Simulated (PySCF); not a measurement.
PySCF job for 2-chlorocyclopenta-1,3-diene (C5H5Cl), SMILES ClC1=CCC=C1, ωB97X/def2-TZVP. The structure is a stationary point at PBE0-D3(BJ)/def2-SVP. One conformer was computed; it need not be the lowest.

```python
import numpy as np
from pyscf import gto, scf, dft, lo
from pyscf.data import radii
from pyscf.prop.polarizability import rks as pol

mol = gto.M(
    atom='''
    Cl   -0.00105140   -2.01927796    0.00000000
    C    -0.04232825   -0.30021516   -0.00000000
    C    -1.14198691    0.48182320   -0.00000000
    C    -0.68643936    1.90512006   -0.00000000
    C     0.80723944    1.81200113   -0.00000000
    C     1.17328353    0.51471847    0.00000000
    H    -2.17813683    0.14747139   -0.00000000
    H    -1.06004286    2.45986209    0.88130603
    H    -1.06004286    2.45986209   -0.88130602
    H     1.47406017    2.67486026   -0.00000000
    H     2.18342545    0.10498324    0.00000000
    ''',
    basis='def2-TZVP',
    charge=0,
    spin=0,
    symmetry=True,
    max_memory=1600,
    verbose=4,
)
mf = dft.RKS(mol, xc='wb97x').density_fit(auxbasis='def2-universal-jkfit')
mf.grids.level = 3
mf.conv_tol = 1e-10
mf.max_cycle = 100
mf.kernel()
mf.analyze()

# [left out here: the lines that compute and print the populations, bond orders and multipoles]
```

Output:

```
[...]
MO #184 (A' #123), energy= 3.70552328000333 occ= 0
MO #185 (A" #62), energy= 3.73813342816547 occ= 0
MO #186 (A' #124), energy= 3.83754811265786 occ= 0
MO #187 (A" #63), energy= 3.94914273924551 occ= 0
MO #188 (A' #125), energy= 3.99506560329016 occ= 0
MO #189 (A' #126), energy= 4.07017555307604 occ= 0
MO #190 (A" #64), energy= 4.08144369886132 occ= 0
MO #191 (A" #65), energy= 4.10178002270271 occ= 0
MO #192 (A' #127), energy= 4.16168672057605 occ= 0
MO #193 (A' #128), energy= 4.18092868422804 occ= 0
MO #194 (A" #66), energy= 4.18514289064716 occ= 0
MO #195 (A' #129), energy= 4.19393290229302 occ= 0
MO #196 (A' #130), energy= 4.24325014124108 occ= 0
MO #197 (A" #67), energy= 4.32330769552406 occ= 0
MO #198 (A" #68), energy= 4.37026596637958 occ= 0
MO #199 (A' #131), energy= 4.4139017302851 occ= 0
MO #200 (A' #132), energy= 4.47791955510747 occ= 0
MO #201 (A' #133), energy= 4.50568666173198 occ= 0
MO #202 (A" #69), energy= 4.57199785269491 occ= 0
MO #203 (A" #70), energy= 4.60985502028746 occ= 0
MO #204 (A' #134), energy= 4.63230209056047 occ= 0
MO #205 (A' #135), energy= 4.71340036528672 occ= 0
MO #206 (A' #136), energy= 4.78043394365025 occ= 0
MO #207 (A' #137), energy= 4.85218186618747 occ= 0
MO #208 (A' #138), energy= 4.94748049355216 occ= 0
MO #209 (A' #139), energy= 4.99340772122466 occ= 0
MO #210 (A' #140), energy= 5.04990425542207 occ= 0
MO #211 (A' #141), energy= 5.16092639378723 occ= 0
MO #212 (A' #142), energy= 5.28217461953336 occ= 0
MO #213 (A' #143), energy= 5.38104909286739 occ= 0
MO #214 (A" #71), energy= 10.8403237600558 occ= 0
MO #215 (A' #144), energy= 10.901128582552 occ= 0
MO #216 (A' #145), energy= 11.4595607216427 occ= 0
MO #217 (A' #146), energy= 21.9438849569627 occ= 0
MO #218 (A' #147), energy= 22.4675802541036 occ= 0
MO #219 (A' #148), energy= 22.54503153708 occ= 0
MO #220 (A' #149), energy= 22.7959406527828 occ= 0
MO #221 (A' #150), energy= 22.8553076147529 occ= 0
MO #222 (A' #151), energy= 26.040116037046 occ= 0
 ** Mulliken pop on meta-lowdin orthogonal AOs  **
 ** Mulliken pop  **
pop of  0 Cl 1s           1.99999
pop of  0 Cl 2s           1.99973
pop of  0 Cl 3s           1.84840
pop of  0 Cl 4s           0.00320
pop of  0 Cl 5s           0.00017
pop of  0 Cl 2px          1.99994
pop of  0 Cl 2py          1.99990
pop of  0 Cl 2pz          1.99994
pop of  0 Cl 3px          1.97349
pop of  0 Cl 3py          1.25789
pop of  0 Cl 3pz          1.93796
pop of  0 Cl 4px          0.00266
pop of  0 Cl 4py          0.00560
pop of  0 Cl 4pz          0.00144
pop of  0 Cl 5px          0.00011
pop of  0 Cl 5py          0.00036
pop of  0 Cl 5pz          0.00015
pop of  0 Cl 6px          0.00015
pop of  0 Cl 6py          0.00008
pop of  0 Cl 6pz          0.00003
pop of  0 Cl 3dxy         0.00168
pop of  0 Cl 3dyz         0.00433
pop of  0 Cl 3dz^2        0.00276
pop of  0 Cl 3dxz         0.00017
pop of  0 Cl 3dx2-y2      0.00837
pop of  0 Cl 4dxy         0.00043
pop of  0 Cl 4dyz         0.00009
pop of  0 Cl 4dz^2        0.00001
pop of  0 Cl 4dxz         0.00002
pop of  0 Cl 4dx2-y2      0.00006
pop of  0 Cl 4f-3         0.00041
pop of  0 Cl 4f-2         0.00002
pop of  0 Cl 4f-1         0.00024
pop of  0 Cl 4f+0         0.00011
pop of  0 Cl 4f+1         0.00002
pop of  0 Cl 4f+2         0.00018
pop of  0 Cl 4f+3         0.00021
pop of  1 C 1s            1.99992
pop of  1 C 2s            0.98096
pop of  1 C 3s            0.00421
pop of  1 C 4s            0.00059
pop of  1 C 5s            0.00007
pop of  1 C 2px           1.05752
pop of  1 C 2py           0.87891
pop of  1 C 2pz           1.04802
pop of  1 C 3px           0.00444
pop of  1 C 3py           0.00486
pop of  1 C 3pz           0.00155
pop of  1 C 4px           0.00048
pop of  1 C 4py           0.00139
pop of  1 C 4pz           0.00022
pop of  1 C 3dxy          0.00212
pop of  1 C 3dyz          0.00236
pop of  1 C 3dz^2         0.00276
pop of  1 C 3dxz          0.00132
pop of  1 C 3dx2-y2       0.00189
pop of  1 C 4dxy          0.00025
pop of  1 C 4dyz          0.00007
pop of  1 C 4dz^2         0.00016
pop of  1 C 4dxz          0.00002
pop of  1 C 4dx2-y2       0.00065
pop of  1 C 4f-3          0.00133
pop of  1 C 4f-2          0.00002
pop of  1 C 4f-1          0.00094
pop of  1 C 4f+0          0.00070
pop of  1 C 4f+1          0.00050
pop of  1 C 4f+2          0.00011
pop of  1 C 4f+3          0.00022
pop of  2 C 1s            1.99991
pop of  2 C 2s            0.99204
pop of  2 C 3s            0.00310
pop of  2 C 4s            0.00040
pop of  2 C 5s            0.00008
pop of  2 C 2px           1.09024
pop of  2 C 2py           1.00621
pop of  2 C 2pz           1.03304
pop of  2 C 3px           0.00356
pop of  2 C 3py           0.00477
pop of  2 C 3pz           0.00613
pop of  2 C 4px           0.00079
pop of  2 C 4py           0.00054
pop of  2 C 4pz           0.00021
pop of  2 C 3dxy          0.00170
pop of  2 C 3dyz          0.00040
pop of  2 C 3dz^2         0.00205
pop of  2 C 3dxz          0.00092
pop of  2 C 3dx2-y2       0.00102
pop of  2 C 4dxy          0.00031
pop of  2 C 4dyz          0.00010
pop of  2 C 4dz^2         0.00014
pop of  2 C 4dxz          0.00017
pop of  2 C 4dx2-y2       0.00054
pop of  2 C 4f-3          0.00053
pop of  2 C 4f-2          0.00006
pop of  2 C 4f-1          0.00029
pop of  2 C 4f+0          0.00031
pop of  2 C 4f+1          0.00069
pop of  2 C 4f+2          0.00007
pop of  2 C 4f+3          0.00035
pop of  3 C 1s            1.99991
pop of  3 C 2s            0.98977
pop of  3 C 3s            0.00235
pop of  3 C 4s            0.00057
pop of  3 C 5s            0.00002
pop of  3 C 2px           1.02911
pop of  3 C 2py           1.04561
pop of  3 C 2pz           1.11409
pop of  3 C 3px           0.00307
pop of  3 C 3py           0.00323
pop of  3 C 3pz           0.00190
pop of  3 C 4px           0.00029
pop of  3 C 4py           0.00032
pop of  3 C 4pz           0.00033
pop of  3 C 3dxy          0.00043
pop of  3 C 3dyz          0.00152
pop of  3 C 3dz^2         0.00164
pop of  3 C 3dxz          0.00129
pop of  3 C 3dx2-y2       0.00144
pop of  3 C 4dxy          0.00042
pop of  3 C 4dyz          0.00011
pop of  3 C 4dz^2         0.00019
pop of  3 C 4dxz          0.00006
pop of  3 C 4dx2-y2       0.00017
pop of  3 C 4f-3          0.00007
pop of  3 C 4f-2          0.00014
pop of  3 C 4f-1          0.00081
pop of  3 C 4f+0          0.00005
pop of  3 C 4f+1          0.00037
pop of  3 C 4f+2          0.00003
pop of  3 C 4f+3          0.00052
pop of  4 C 1s            1.99991
pop of  4 C 2s            0.99209
pop of  4 C 3s            0.00300
pop of  4 C 4s            0.00023
pop of  4 C 5s            0.00006
pop of  4 C 2px           1.02261
pop of  4 C 2py           1.08048
pop of  4 C 2pz           0.99461
pop of  4 C 3px           0.00401
pop of  4 C 3py           0.00395
pop of  4 C 3pz           0.00539
pop of  4 C 4px           0.00027
pop of  4 C 4py           0.00071
pop of  4 C 4pz           0.00032
pop of  4 C 3dxy          0.00074
pop of  4 C 3dyz          0.00124
pop of  4 C 3dz^2         0.00202
pop of  4 C 3dxz          0.00019
pop of  4 C 3dx2-y2       0.00188
pop of  4 C 4dxy          0.00064
pop of  4 C 4dyz          0.00014
pop of  4 C 4dz^2         0.00013
pop of  4 C 4dxz          0.00012
pop of  4 C 4dx2-y2       0.00019
pop of  4 C 4f-3          0.00016
pop of  4 C 4f-2          0.00008
pop of  4 C 4f-1          0.00058
pop of  4 C 4f+0          0.00027
pop of  4 C 4f+1          0.00038
pop of  4 C 4f+2          0.00002
pop of  4 C 4f+3          0.00071
pop of  5 C 1s            1.99991
pop of  5 C 2s            0.98940
pop of  5 C 3s            0.00332
pop of  5 C 4s            0.00038
pop of  5 C 5s            0.00008
pop of  5 C 2px           1.06477
pop of  5 C 2py           1.03926
pop of  5 C 2pz           1.01717
pop of  5 C 3px           0.00369
pop of  5 C 3py           0.00542
pop of  5 C 3pz           0.00285
pop of  5 C 4px           0.00054
pop of  5 C 4py           0.00073
pop of  5 C 4pz           0.00025
pop of  5 C 3dxy          0.00158
pop of  5 C 3dyz          0.00092
pop of  5 C 3dz^2         0.00217
pop of  5 C 3dxz          0.00088
pop of  5 C 3dx2-y2       0.00133
pop of  5 C 4dxy          0.00039
pop of  5 C 4dyz          0.00008
pop of  5 C 4dz^2         0.00015
pop of  5 C 4dxz          0.00006
pop of  5 C 4dx2-y2       0.00055
pop of  5 C 4f-3          0.00072
pop of  5 C 4f-2          0.00003
pop of  5 C 4f-1          0.00039
pop of  5 C 4f+0          0.00035
pop of  5 C 4f+1          0.00062
pop of  5 C 4f+2          0.00002
pop of  5 C 4f+3          0.00024
pop of  6 H 1s            0.86136
pop of  6 H 2s            0.00528
pop of  6 H 3s            0.00268
pop of  6 H 2px           0.00075
pop of  6 H 2py           0.00016
pop of  6 H 2pz           0.00021
pop of  7 H 1s            0.85642
pop of  7 H 2s            0.00404
pop of  7 H 3s            0.00227
pop of  7 H 2px           0.00028
pop of  7 H 2py           0.00030
pop of  7 H 2pz           0.00051
pop of  8 H 1s            0.85642
pop of  8 H 2s            0.00404
pop of  8 H 3s            0.00227
pop of  8 H 2px           0.00028
pop of  8 H 2py           0.00030
pop of  8 H 2pz           0.00051
pop of  9 H 1s            0.86701
pop of  9 H 2s            0.00511
pop of  9 H 3s            0.00256
pop of  9 H 2px           0.00039
pop of  9 H 2py           0.00051
pop of  9 H 2pz           0.00019
pop of  10 H 1s           0.86225
pop of  10 H 2s           0.00541
pop of  10 H 3s           0.00271
pop of  10 H 2px          0.00077
pop of  10 H 2py          0.00015
pop of  10 H 2pz          0.00012
 [note: PySCF takes these on meta-Lowdin orbitals]
 ** Mulliken atomic charges  **
charge of    0Cl =     -0.05031
charge of    1C =      0.00144
charge of    2C =     -0.15064
charge of    3C =     -0.19983
charge of    4C =     -0.11713
charge of    5C =     -0.13827
charge of    6H =      0.12957
charge of    7H =      0.13618
charge of    8H =      0.13618
charge of    9H =      0.12423
charge of   10H =      0.12858
Dipole moment(X, Y, Z, Debye): -0.23985,  2.08144,  0.00000
Mulliken charges [-0.0708  0.0448 -0.2361 -0.077  -0.2132 -0.1551  0.1542  0.127   0.127
  0.145   0.1543] spin [0. 0. 0. 0. 0. 0. 0. 0. 0. 0. 0.]
lowdin charges [ 0.3981 -0.4677 -0.1549 -0.2258 -0.1409 -0.1501  0.14    0.1604  0.1604
  0.1381  0.1424] spin [0. 0. 0. 0. 0. 0. 0. 0. 0. 0. 0.]
meta_lowdin charges [-0.0503  0.0014 -0.1506 -0.1998 -0.1171 -0.1383  0.1296  0.1362  0.1362
  0.1242  0.1286] spin [0. 0. 0. 0. 0. 0. 0. 0. 0. 0. 0.]
IAO charges [-0.0289 -0.0221 -0.1786 -0.2621 -0.1447 -0.1674  0.1596  0.1657  0.1657
  0.154   0.1589] spin [0. 0. 0. 0. 0. 0. 0. 0. 0. 0. 0.]
bond order Cl1-C2: Mayer 1.109, Wiberg (Lowdin) 1.704
bond order Cl1-C3: Mayer 0.061, Wiberg (Lowdin) 0.187
bond order C2-C3: Mayer 1.770, Wiberg (Lowdin) 1.856
bond order C2-C4: Mayer -0.008, Wiberg (Lowdin) 0.263
bond order C3-C4: Mayer 1.038, Wiberg (Lowdin) 1.208
bond order C2-C5: Mayer 0.012, Wiberg (Lowdin) 0.273
bond order C3-C5: Mayer 0.062, Wiberg (Lowdin) 0.241
bond order C4-C5: Mayer 1.048, Wiberg (Lowdin) 1.205
bond order Cl1-C6: Mayer 0.026, Wiberg (Lowdin) 0.121
bond order C2-C6: Mayer 1.072, Wiberg (Lowdin) 1.242
bond order C3-C6: Mayer 0.003, Wiberg (Lowdin) 0.253
bond order C4-C6: Mayer -0.016, Wiberg (Lowdin) 0.254
bond order C5-C6: Mayer 1.834, Wiberg (Lowdin) 1.917
bond order C3-H7: Mayer 0.955, Wiberg (Lowdin) 0.852
bond order C4-H8: Mayer 0.931, Wiberg (Lowdin) 0.819
bond order C4-H9: Mayer 0.931, Wiberg (Lowdin) 0.819
bond order C5-H10: Mayer 0.958, Wiberg (Lowdin) 0.854
bond order C6-H11: Mayer 0.949, Wiberg (Lowdin) 0.848
dipole / D [-0.2399  2.0814  0.    ] traceless quadrupole (Buckingham) / D A [[ 3.2773 -1.2661 -0.    ]
 [-1.2661  1.6376  0.    ]
 [-0.      0.     -4.9149]]
ESP charges [-0.1028  0.0855 -0.2116 -0.0332 -0.1849 -0.1914  0.1423  0.0953  0.0953
  0.1391  0.1663]
Isotropic polarizability 66.4709202475
Polarizability anisotropy 39.182982721
 [note: both in bohr^3; this anisotropy uses only the diagonal elements in the input axes and leaves out the xy element (-4.65), so it is lower than the rotation-invariant anisotropy]
```

The run converged.
